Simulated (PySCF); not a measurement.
Trends in electronic spectra. Computed with TDDFT wB97X-D/def2-SVPD, vertical, gas phase, core orbitals frozen in the response (PySCF). Geometries: PBE0-D3(BJ)/def2-SVP; one conformer of each isolated species. Triplets are in the Tamm–Dancoff approximation. Atoms past krypton carry core potentials; spin–orbit coupling is left out.

**Question.** Rank by computed lowest singlet excitation energy, highest first.
A. `CN1[Si@@H](C#C)NCC1`
B. `C=[CH][Tc](=[O])(=[O])=[O]`
C. `C[C@H]1CC[N]([GeH3])C1`
D. `OCc1csc2cc[nH]c12`

**Answer.** C (5.73 eV), A (5.37 eV), D (5.15 eV), B (3.97 eV).

```csv
SMILES,S1 (eV),α (au),f (S1),first f ≥ 0.01 (nm),LUMO (eV),S1 mainly
C[C@H]1CC[N]([GeH3])C1,5.73,96.2,0.003,196,1.87,H→L (51%)
C#C[Si@H]1NCCN1C,5.37,96.4,0.008,211,1.46,H→L (92%)
OCc1csc2cc[nH]c12,5.15,109.5,0.243,241,1.32,H→L (92%)
C=[CH][Tc](=[O])(=[O])=[O],3.97,71.7,0.002,281,-2.05,H-2→L (69%)
```

H and L stand for HOMO and LUMO.

Time and hardware: 4 timed runs behind this (TDDFT wB97X-D/def2-SVPD; inputs of 9 to 20 atoms) took 93 s to 4.5 min of wall time each, on one thread of Arm Neoverse N1 (where recorded). Some hosts were shared, so the times are rough.
